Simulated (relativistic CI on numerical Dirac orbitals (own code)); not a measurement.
## Sensitivity of the levels of Og XXXIV to α and to the nuclear radius

Method of calculation: Dirac-Coulomb-Breit CI, separate exchange-only KLI orbitals for each configuration, derivatives by finite differences, unscaled Slater integrals, QED left out (own radial code, finite nucleus).

CI space (outside the closed core [Xe] 4f14 5d10): 5f⁵6s², 5f⁴6s²7s, 5f³6s²7s², 5f⁴6s7s², 5f⁵7s². The list is cut by size and lacks configurations that can hold low levels.

With x = (α/α₀)² − 1 an excitation energy changes as ω = ω₀ + qx; K = 2q/ω₀ is the relative enhancement. Terms are leading LS components, so labels can repeat. The field-shift factor is F = δν/δ⟨r²⟩ for the transition from the lowest level.

Lowest level 5f⁵6s² ⁴G°5/2.

| Level | ω₀ (cm⁻¹) | q (cm⁻¹) | F (GHz/fm²) |
| --- | --- | --- | --- |
| 5f⁵6s² ⁶H°7/2 | 75542.9 | 77820 | 102 |
| 5f⁵6s² ⁶H°5/2 | 81709.2 | 76290 | 102 |
| 5f⁵6s² ⁴F°3/2 | 85522.3 | 76200 | 103 |
| 5f⁵6s² ⁶F°1/2 | 94067.6 | 78980 | 108 |
| 5f⁵6s² ²L°15/2 | 100825.8 | 73450 | 104 |
| 5f⁵6s² ⁶H°9/2 | 101916.6 | 81830 | 113 |
| 5f⁵6s² ⁴I°11/2 | 108896.6 | 78520 | 111 |
| 5f⁵6s² ²K°13/2 | 112553.3 | 78310 | 112 |
| 5f⁵6s² ⁶F°7/2 | 117045.6 | 87580 | 122 |
| 5f⁵6s² ²G°9/2 | 129240.2 | 85860 | 123 |
| 5f⁵6s² ⁴P°5/2 | 137506.9 | 82010 | 121 |
| 5f⁵6s² ⁴G°11/2 | 143563.4 | 85790 | 126 |
| 5f⁵6s² ⁴P°3/2 | 148538.5 | 77330 | 118 |
| 5f⁵6s² ⁶H°9/2 | 168976.9 | 146100 | 198 |
| 5f⁵6s² ⁶F°5/2 | 172253.7 | 152100 | 205 |
| 5f⁵6s² ⁴F°3/2 | 178074.4 | 152900 | 207 |
| 5f⁵6s² ⁴M°15/2 | 178739.6 | 152500 | 207 |
| 5f⁵6s² ⁶H°11/2 | 179228.4 | 154200 | 209 |
| 5f⁵6s² ²G°7/2 | 180470.1 | 141100 | 195 |
| 5f⁵6s² ²P°1/2 | 180824.0 | 147800 | 202 |
| 5f⁵6s² ⁴L°13/2 | 183359.1 | 155100 | 211 |
| 5f⁵6s² ⁴M°17/2 | 187765.3 | 150000 | 207 |
| 5f⁵6s² ⁴D°7/2 | 191026.7 | 109800 | 163 |

At this charge energies of transitions that change n are usually good to better than 1 %, and those within a shell (Δn = 0) to a few per cent. Terms inside the open d or f shell come out 10 to 20 % too wide with unscaled integrals.

(1) Which transition from the lowest level has the largest |K|?

Results:

(1) 5f⁵6s² ⁶H°7/2 at 75542.9 cm⁻¹, K = 2.06.
